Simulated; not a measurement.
Species: I3+. Configuration: [Kr] 4d9.5 5s2 5p2 4f0.5 (fractional occupations, a model configuration).

All-electron calculation, Dirac Kohn-Sham, PBE, spin-unpolarised, spherical densities, finite nucleus; open shells are shared between the two j in proportion to 2j + 1; Fermi nuclear charge, rms radius 4.75 fm. Program: a radial shooting solver on a logarithmic mesh with Libxc functionals.

Energy parts (hartree):
total: -7115.28130
kinetic: 7541.62955
electron-nucleus: -17226.27316
Hartree: 2749.69583
exchange-correlation: -180.33352

Orbitals (lengths in bohr, moments of r in powers of bohr; r(90%) holds 90 % of the orbital's charge):
orbital	occ.	eigenvalue (hartree)	<1/r>	r(90%)	small-component weight
1s1/2	2	-1212.600	56.84	0.0490	3.81e-02
2s1/2	2	-188.4746	13.26	0.181	8.15e-03
2p1/2	2	-176.9280	13.25	0.162	8.18e-03
2p3/2	4	-165.9493	12.22	0.169	7.76e-03
3s1/2	2	-39.13698	4.731	0.461	2.41e-03
3p1/2	2	-34.36246	4.642	0.457	2.36e-03
3p3/2	4	-32.29538	4.388	0.473	2.24e-03
3d3/2	4	-23.88448	4.242	0.450	2.12e-03
3d5/2	6	-23.44967	4.177	0.455	2.09e-03
4s1/2	2	-7.96394	1.906	1.06	6.94e-04
4p1/2	2	-6.29308	1.797	1.12	6.32e-04
4p3/2	4	-5.88717	1.716	1.16	5.97e-04
4d3/2	3.8	-3.19285	1.472	1.37	4.59e-04
4d5/2	5.7	-3.12821	1.451	1.39	4.50e-04
5s1/2	2	-1.76201	0.7265	2.59	1.42e-04
5p1/2	0.666667	-1.34267	0.6387	2.94	1.13e-04
5p3/2	1.33333	-1.28692	0.6149	3.03	1.06e-04
5d3/2	0	-0.73043	0.4479	4.19	6.08e-05
5d5/2	0	-0.72424	0.4439	4.22	6.01e-05
6s1/2	0	-0.66237	0.3341	5.46	4.10e-05
4f5/2	0.214286	-0.53747	0.6294	3.89	1.02e-04
4f7/2	0.285714	-0.53558	0.6242	3.91	1.00e-04

The highest occupied level is 4f7/2 at -14.574 eV. The configuration is held as typed, so some empty levels lie below it. The electron density at the nucleus is 2.491e+05 e/bohr^3. Summed over all electrons, <r^2> = 36.89 bohr^2, which gives a Langevin (diamagnetic) susceptibility term of -29.2 x 10^-6 cm^3/mol.

The calculation behind this took 0.21 s of wall time on one thread (processor not recorded).
